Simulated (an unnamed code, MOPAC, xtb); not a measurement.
Family: Si29H36 with surface Si-H replaced by Si-OH. Gas-phase values, no solvent. Each species was relaxed from one start; no search for lower structures was made at this level.

Quantity: redistribution energy (mixed species minus the weighted end members), in kcal/mol. Semi-empirical values (MOPAC) are differences of heats of formation.

Level 1: PBE0-D3(BJ)/def2-SVP // PBE-D3(BJ)/def2-SVP (unnamed code)
Level 2: AM1 // PBE-D3(BJ)/def2-SVP (MOPAC)
Level 3: GFN2-xTB (xtb)
Level 4: PM6 // PBE-D3(BJ)/def2-SVP (MOPAC)

```json
[
 {"species": "2 of 12 monohydride sites: Si29H34(OH)2 nanodot, groups spread as far apart as possible", "level 2": "1.93", "level 3": "1.60", "level 4": "0.75"},
 {"species": "1 of 12 monohydride sites: Si29H35(OH)1 nanodot, groups spread as far apart as possible", "level 2": "0.54", "level 3": "1.06", "level 4": "0.16"},
 {"species": "4 of 12 monohydride sites: Si29H32(OH)4 nanodot, groups spread as far apart as possible", "level 2": "3.46", "level 3": "2.68", "level 4": "1.24"}
]
```

### Question
What does level 1 give for each, and how far do the other levels lie from it on average?

### Answer

- 2 of 12 monohydride sites: Si29H34(OH)2 nanodot, groups spread as far apart as possible: 2.78
- 1 of 12 monohydride sites: Si29H35(OH)1 nanodot, groups spread as far apart as possible: 1.31
- 4 of 12 monohydride sites: Si29H32(OH)4 nanodot, groups spread as far apart as possible: 5.61
Mean absolute difference from level 1, which has limits of its own, over these rows (drawn at random from the members that have all these levels): level 2 1.26 kcal/mol, level 3 1.45 kcal/mol, level 4 2.52 kcal/mol.
